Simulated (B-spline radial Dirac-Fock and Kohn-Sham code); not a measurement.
Elastic and transport cross sections of radon for positrons

Calculated with a radial atomic solver, using relativistic (Dirac) partial waves in the static field of the Dirac-Fock atom, without polarisation or absorption potentials. Below a few hundred eV the neglected polarisation potential matters, most of all at small angles. σ_tr1 and σ_tr2 weight the cross section with 1 − P₁ and 1 − P₂ of cos θ; "backward" is the share scattered beyond 90°.

```
energy (eV)  σ (a₀²)  σ_tr1 (a₀²)  σ_tr2 (a₀²)  σ/σ_tr1  backward (%)
        255     17.6         2.90         5.10     6.07           4.5
        445     14.6         1.89         3.40     7.71           3.4
        546        ?            ?            ?        ?             ?
       2120     7.71        0.475        0.925     16.2           1.3
       2620     6.99        0.387        0.758     18.1           1.2
       3710     5.91        0.273        0.543     21.7          0.95
       5250     4.96        0.190        0.385     26.2          0.75
       6040     4.61        0.163        0.333     28.3          0.67
       6820     4.32        0.142        0.294     30.4          0.61
      12800     3.06       0.0678        0.147     45.1          0.35
      14900     2.80       0.0562        0.123     49.9          0.31
      15500     2.74       0.0534        0.117     51.3          0.30
      33200     1.75       0.0195       0.0450     89.6          0.14
      51100     1.35       0.0106       0.0252      127         0.086
     136000    0.764      0.00246      0.00623      310         0.025
     142000    0.746      0.00231      0.00585      324         0.023
```

Q: Fill in the row for 546 eV.

A: σ = 13.5 a₀², σ_tr1 = 1.60 a₀², σ_tr2 = 2.91 a₀², σ/σ_tr1 = 8.44, backward 3.0 %. The ratio σ/σ_tr1 is roughly the number of elastic collisions that randomise the direction.
